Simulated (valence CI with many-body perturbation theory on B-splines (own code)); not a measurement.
Which ion has this spectrum?

A relativistic CI+MBPT calculation for an atom or ion with 15 electrons gives these levels (eV):

```csv
J,Parity,E,g
3/2,odd,0.0,1.33
3/2,even,274.8,0.78
5/2,even,445.9,1.19
3/2,odd,680.4,1.45
5/2,odd,694.0,1.18
1/2,odd,712.5,0.64
5/2,even,899.9,1.45
3/2,even,932.2,1.13
1/2,even,937.2,1.96
5/2,even,951.3,0.96
1/2,even,955.8,0.25
3/2,even,956.9,0.90
7/2,even,965.7,1.01
5/2,even,1002.4,1.14
```

The energies are calculated, and their last digits are not significant.

Task: Which is it?
A. At70+
B. Bi68+
C. Rn71+
D. Fr72+

Result: A. At70+, ground level (3s^2 3p1/2^2 3p3/2) J=3/2.

Run time: the run behind this took 3 min of wall time on one thread of Arm Neoverse V2. The host was shared, so the time is rough.
